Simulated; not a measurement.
Values are calculated unless marked as measured or tabulated.
All-electron atom: Md XXXVI in [Kr] 4d10 4f14 5s2 5p4.

Code: a radial shooting solver on a logarithmic mesh with Libxc functionals. Model: Dirac Kohn-Sham, LB94 model potential, spin-unpolarised, spherical densities, finite nucleus; open shells fill j = l - 1/2 first; Fermi nuclear charge, rms radius 5.89 fm (estimated from 0.836 A^(1/3) + 0.57 fm).

Energy parts (eV):
| part | energy |
|---|---|
| kinetic | 1250662.99 |
| electron-nucleus | -2469250.92 |
| Hartree | 273963.92 |
(The LB94 potential has no energy functional, so no total or exchange-correlation energy is given.)

Orbitals (lengths in bohr, moments of r in powers of bohr; <r^-3> diverges for s and p1/2; r(max) is where P^2 peaks):
1s1/2: occ. 2; eigenvalue (eV) -147351.0; <r^4> 1.167e-07; <r^2> 0.0001984; r(max) 0.006772
2s1/2: occ. 2; eigenvalue (eV) -29497.63; <r^4> 0.00001498; <r^2> 0.002871; r(max) 0.04178
2p1/2: occ. 2; eigenvalue (eV) -28645.40; <r^4> 8.235e-06; <r^2> 0.001924; r(max) 0.02883
2p3/2: occ. 4; eigenvalue (eV) -22440.64; <r^4> 0.00001864; <r^2> 0.003075; <r^-3> 50180; r(max) 0.03904
3s1/2: occ. 2; eigenvalue (eV) -8494.151; <r^4> 0.0005295; <r^2> 0.01863; r(max) 0.1186
3p1/2: occ. 2; eigenvalue (eV) -8089.627; <r^4> 0.0004380; <r^2> 0.01651; r(max) 0.1089
3p3/2: occ. 4; eigenvalue (eV) -6621.863; <r^4> 0.0007885; <r^2> 0.02245; <r^-3> 13020; r(max) 0.1289
3d3/2: occ. 4; eigenvalue (eV) -5979.496; <r^4> 0.0004853; <r^2> 0.01663; <r^-3> 2345; r(max) 0.09827
3d5/2: occ. 6; eigenvalue (eV) -5698.907; <r^4> 0.0005700; <r^2> 0.01818; <r^-3> 1696; r(max) 0.1034
4s1/2: occ. 2; eigenvalue (eV) -3061.730; <r^4> 0.01005; <r^2> 0.08399; r(max) 0.2621
4p1/2: occ. 2; eigenvalue (eV) -2871.483; <r^4> 0.009885; <r^2> 0.08236; r(max) 0.2567
4p3/2: occ. 4; eigenvalue (eV) -2465.158; <r^4> 0.01636; <r^2> 0.1067; <r^-3> 3675; r(max) 0.2939
4d3/2: occ. 4; eigenvalue (eV) -2162.304; <r^4> 0.01588; <r^2> 0.1026; <r^-3> 641.0; r(max) 0.2799
4d5/2: occ. 6; eigenvalue (eV) -2089.475; <r^4> 0.01805; <r^2> 0.1097; <r^-3> 450.0; r(max) 0.2900
4f5/2: occ. 6; eigenvalue (eV) -1693.124; <r^4> 0.01533; <r^2> 0.09576; <r^-3> 120.0; r(max) 0.2392
4f7/2: occ. 8; eigenvalue (eV) -1672.116; <r^4> 0.01624; <r^2> 0.09884; <r^-3> 110.9; r(max) 0.2436
5s1/2: occ. 2; eigenvalue (eV) -1467.798; <r^4> 0.1232; <r^2> 0.3014; r(max) 0.5150
5p1/2: occ. 2; eigenvalue (eV) -1383.374; <r^4> 0.1322; <r^2> 0.3109; r(max) 0.5206
5p3/2: occ. 2; eigenvalue (eV) -1249.639; <r^4> 0.1961; <r^2> 0.3802; <r^-3> 1253; r(max) 0.5814
5d3/2: occ. 0; eigenvalue (eV) -1117.899; <r^4> 0.2262; <r^2> 0.4047; <r^-3> 212.9; r(max) 0.5951
5d5/2: occ. 0; eigenvalue (eV) -1093.787; <r^4> 0.2480; <r^2> 0.4242; <r^-3> 151.0; r(max) 0.6111
6s1/2: occ. 0; eigenvalue (eV) -874.8135; <r^4> 0.8766; <r^2> 0.8151; r(max) 0.8883

The highest occupied level is 5p3/2 at -1249.6 eV. The electron density at the nucleus is 1.331e+07 e/bohr^3. Summed over all electrons, <r^2> = 5.536 bohr^2, which gives a Langevin (diamagnetic) susceptibility term of -4.38 x 10^-6 cm^3/mol. For comparison, the ionisation energy in NIST's Atomic Spectra Database is 1250 eV (theoretical). In exact Kohn-Sham theory the highest level is minus the ionisation energy, but local and semilocal functionals leave it too shallow, through self-interaction and a potential that decays too fast; potentials with the right tail come closer. The density falls to 0.001 e/bohr^3 at r = 1.27 bohr.

Beside tabulated values, note that spin-unpolarised runs miss the spin-polarisation part of the exchange energy of open shells.

The calculation behind this took 0.16 s on one thread (processor not recorded).
